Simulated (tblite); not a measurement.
Species: C9H13P.
Numbering: `[CH3:1][c:2]1[cH:3][cH:4][cH:5][p:6][c:7]1[CH:8]([CH3:9])[CH3:10]` (hydrogens: H11, H12, H13 on C1; H14 on C3; H15 on C4; H16 on C5; H17 on C8; H18, H19, H20 on C9; H21, H22, H23 on C10)

Computed geometry: GFN2-xTB, gas phase.

Task: List the bond lengths, angles and torsions at this level.

Result: 
| bond | length (bohr) | order |
| --- | --- | --- |
| C1–C2 | 2.846 | single |
| C2–C3 | 2.634 | aromatic |
| C3–C4 | 2.612 | aromatic |
| C4–C5 | 2.603 | aromatic |
| C5–P6 | 3.265 | aromatic |
| P6–C7 | 3.308 | aromatic |
| C7–C8 | 2.864 | single |
| C8–C9, C8–C10 | 2.890 | single |
| C2–C7 | 2.629 | aromatic |
| C1–H11, C1–H12, C1–H13 | 2.057 | single |
| C3–H14 | 2.044 | single |
| C4–H15 | 2.046 | single |
| C5–H16 | 2.047 | single |
| C8–H17 | 2.064 | single |
| C9–H18 and 5 like bonds | 2.057 | single |

Bonds in one row agree within 0.02 bohr and their mean is given. Orders are formal, as drawn. A selection of angles:
| angle | degrees |
| --- | --- |
| C2–C1–H11 | 111.0 |
| C2–C1–H13 | 110.4 |
| H11–C1–H12 | 108.2 |
| C1–C2–C3 | 116.9 |
| C1–C2–C7 | 120.6 |
| C3–C2–C7 | 122.5 |
| C2–C3–C4 | 124.5 |
| C2–C3–H14 | 117.8 |
| C4–C3–H14 | 117.8 |
| C3–C4–C5 | 122.9 |
| C3–C4–H15 | 118.4 |
| C5–C4–H15 | 118.8 |
| C4–C5–P6 | 124.9 |
| C4–C5–H16 | 118.9 |
| P6–C5–H16 | 116.2 |
| C5–P6–C7 | 101.5 |
| P6–C7–C8 | 115.2 |
| C2–C7–P6 | 123.8 |
| C2–C7–C8 | 121.0 |
| C7–C8–C9 | 108.9 |
| C7–C8–C10 | 111.7 |
| C7–C8–H17 | 109.8 |
| C9–C8–C10 | 110.2 |
| C9–C8–H17 | 108.5 |
| C8–C9–H18 | 109.8 |
| C8–C9–H19 | 110.6 |
| H18–C9–H19 | 108.7 |
| H18–C9–H20 | 108.3 |

Dihedral angles: P6–C7–C8–C9 77° (synclinal). The mirror-image conformer, all signs reversed, is as good.

The C–C distances run from 1.377 Å (C4–C5, aromatic) to 1.531 Å (C8–C9, drawn single), a spread of 0.154 Å. The C–P distances run from 1.728 Å (C5–P6, aromatic) to 1.751 Å (P6–C7, aromatic), a spread of 0.023 Å. P6 (phosphorus bonded to 2 C) is bent (angle 101.5°). The 6-membered ring C2–C3–C4–C5–P6–C7 has internal angles of 101.5° to 124.9° (sum 720°, against 720° for a flat polygon); it is planar, 0.00 Å rms from its mean plane, widest ring torsion 2°. Of the pairs four or more bonds apart, C1···H17 is among the closest relative to their van der Waals radii: 2.45 Å, 85 % of the sum of Bondi's values.

Point group: C1 (no symmetry element, even within 0.4 Å). Its GFN2-xTB frequencies are all real (lowest 26 cm⁻¹). The numbers are those of one conformer.

Wall-clock times with 23 atoms in the input: GFN2-xTB geometry optimisation, 0.84 s; GFN2-xTB harmonic vibrations run, 0.99 s. They ran on one thread of Arm Neoverse V2. This isn't a like-for-like benchmark. The hosts were shared with other jobs.
